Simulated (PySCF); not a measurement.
These are PBE-D3(BJ)/def2-TZVP // ωB97X-D3(BJ)/def2-TZVP (PySCF) values and carry that method's errors. Gas-phase values, no solvent. Delta-SCF ions had no search for a lower state. 

Reference species (SMILES): `C1=C[SiH2]1` (neutral, multiplicity 1).

```
Quantity                                  Result
--------------------------------------  --------
vertical ionisation energy (Delta-SCF)   9.76 eV
LUMO                                    -1.37 eV
```

Changed species: `C#C[SiH3]`.

### Question
Predict the effect on the vertical ionisation energy (Delta-SCF) and LUMO.

### Answer
the vertical ionisation energy (Delta-SCF) rises by 0.67 eV, to 10.43 eV; the LUMO rises by 0.35 eV, to -1.02 eV.
